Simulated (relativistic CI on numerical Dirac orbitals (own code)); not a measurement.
## Sensitivity of the levels of Lv³⁶⁺ to α and to the nuclear radius

These numbers are calculated, not measured: Dirac-Coulomb-Breit CI, KLI orbitals optimised for each configuration, derivatives by finite differences, unscaled Slater integrals, QED left out (own radial code, finite nucleus).

CI space (outside the closed core [Xe] 4f14): 5d¹⁰5f6s, 5d¹⁰5f², 5d¹⁰6s², 5d¹⁰5f6p, 5d⁹5f²6s, 5d¹⁰6s6p, 5d¹⁰5f6d, 5d⁹5f³. Levels of other configurations are missing.

With x = (α/α₀)² − 1 an excitation energy changes as ω = ω₀ + qx; K = 2q/ω₀ is the relative enhancement. Terms are leading LS components, so labels can repeat. The field-shift factor is F = δν/δ⟨r²⟩ for the transition from the lowest level.

Lowest level 5d¹⁰5f² ³H4.

```tsv
Level	ω₀ (cm⁻¹)	q (cm⁻¹)	F (GHz/fm²)
5d¹⁰5f² ³F2	20100	10.62	10.1
5d¹⁰5f² ³P0	74146	-1494	59.6
5d¹⁰5f² ³H5	89907	78190	72.2
5d¹⁰5f² ¹G4	100196	76240	78.4
5d¹⁰5f² ³F3	101272	77490	77.4
5d¹⁰5f² ¹I6	127136	82010	85.5
5d¹⁰5f² ³P2	128520	75620	85.4
5d¹⁰5f² ³P1	142447	76030	92.4
5d¹⁰5f² ³H6	194708	150000	146
5d¹⁰5f² ³F4	195238	155600	151
5d¹⁰5f² ¹D2	225796	152800	162
5d¹⁰5f6s ³F°2	262204	-2.272e+06	19500
5d¹⁰5f6s ³F°3	269026	-2.265e+06	19500
```

At this charge transitions that keep the count of f electrons are usually good to a few per cent. Terms inside the open d or f shell come out 10 to 20 % too wide with unscaled integrals. Levels that differ in their count of f electrons can be misplaced by several ten thousand cm⁻¹, since the correlation energy of f electrons is missing or only estimated; rates across such gaps can be off by orders of magnitude.

**Question.** Which transition from the lowest level has the largest |K|?

**Answer.** 5d¹⁰5f6s ³F°2 at 262204 cm⁻¹, K = -17.3.
